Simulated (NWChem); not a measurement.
C$_{3}$H$_{6}$O$_{2}$; SMILES CC1OCO1

```xyz
11

C      0.2690    -1.7477     0.0000
C     -0.4432    -0.4274     0.0000
O     -0.0355     0.4661    -1.0245
C      0.2688     1.3832     0.0000
O     -0.0355     0.4661     1.0245
H      1.3565    -1.5900     0.0000
H     -0.0140    -2.3251     0.8927
H     -0.0140    -2.3251    -0.8927
H     -1.5459    -0.5668     0.0000
H      1.3266     1.7130     0.0000
H     -0.3981     2.2708     0.0000
```
Atoms are numbered in this order, from 1.

Structure relaxed at the PBE0/def2-SVP level.

### Question
Give the principal values of the shielding tensors (ppm) of C1, C2, O3, C4 from PBE0/pcSseg-1, GIAO (NWChem), with their diamagnetic and paramagnetic parts as GIAO splits them.

### Answer
| atom | σ11 | σ22 | σ33 | isotropic | diamagnetic | paramagnetic |
|---|---|---|---|---|---|---|
| C1 | 146.1 | 147.2 | 181.8 | 158.4 | 248.8 | -90.4 |
| C2 | 39.4 | 62.2 | 108.3 | 70.0 | 245.0 | -175.0 |
| O3 | 159.9 | 266.2 | 349.6 | 258.5 | 394.1 | -135.5 |
| C4 | 55.9 | 66.3 | 116.1 | 79.4 | 245.0 | -165.6 |
